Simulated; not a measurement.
The input:
Input:
```yaml
crystal:
  periodic: [false, false, false]
  atoms:
    - {symbol: C, position_ang: [0.03928889, -0.10026252, 0.82761304]}
    - {symbol: C, position_ang: [-0.03752348, -0.72392191, -0.49047554]}
    - {symbol: C, position_ang: [-0.01130732, 0.58460358, -0.60226870]}
    - {symbol: H, position_ang: [0.91509287, -0.10638884, 1.37821596]}
    - {symbol: H, position_ang: [-0.83932773, -0.10546570, 1.42311058]}
    - {symbol: H, position_ang: [-0.08672557, 1.53128052, -0.98038131]}
basis:
  gaussian:
    orbitals: def2-SVP
hamiltonian:
  xc: pbe
magnetization: {spin_polarized: true, initial_magnetization: 1}
relax: {}
```

Problem. Predict the dipole moment from the program with PBE/def2-SVP.

Solution. 1.60 D

Problem. Predict the <S^2> from PBE/def2-SVP.

Solution. 0.756

Problem. Estimate the number of basis functions that PBE/def2-SVP returns for this input.

Solution. 57

Problem. What is the computed Mulliken (on the basis functions themselves) charges in atom order (PBE/def2-SVP)?

Solution. C1 -0.07, C2 -0.03, C3 -0.07, H4 0.07, H5 0.07, H6 0.04

Problem. What is the computed total energy at the end of the optimisation (PBE/def2-SVP)?

Solution. -115.6993 Eh
